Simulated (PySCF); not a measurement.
## Ionisation energy of Np⁷⁷⁺ by level of theory

Np⁷⁷⁺ [Ne] 3s2 3p4 (3P) → Np⁷⁸⁺ [Ne] 3s2 3p3 (4S), as a difference of total energies. Calculation: PySCF 2.14, in an even-tempered Gaussian basis (16 s from 26 bohr⁻², ratio 2.5; 13 p from 34 bohr⁻², ratio 2.5; 4 d from 130 bohr⁻², ratio 2.7; 4 f from 200 bohr⁻², ratio 2.7); scalar relativity by spin-free X2C-1e. Correlated levels: outer shells: 1s2 frozen; virtual orbitals above 40 to 60 times the deepest correlated orbital energy dropped. The calculations carry no spin-orbit coupling.

```json
{"method": "UHF", "ionisation energy (eV)": "10608.5"}
{"method": "LDA", "ionisation energy (eV)": "10610.6"}
{"method": "PBE", "ionisation energy (eV)": "10613.1"}
{"method": "PBE0", "ionisation energy (eV)": "10612.5"}
{"method": "r2SCAN", "ionisation energy (eV)": "10612.4"}
{"method": "TPSS", "ionisation energy (eV)": "10613.6"}
{"method": "r2SCANh", "ionisation energy (eV)": "10612.2"}
{"method": "MP2 (outer shells)", "ionisation energy (eV)": "10610.0"}
{"method": "SCS-MP2 (outer shells)", "ionisation energy (eV)": "10610.0"}
```

Spin-orbit coupling is strong in these open shells (close to jj coupling). The scalar numbers leave it out and a first-order estimate fails, so it can dominate the gap to the real levels.

The ground level that NIST lists for one species does not belong to the high-spin term computed here, so part of any gap is the choice of state.

Breit and QED terms and the two-electron picture change are absent.

For comparison: 10300 ± 120 eV (theoretical estimate listed by NIST; NIST Atomic Spectra Database, ionization energies).
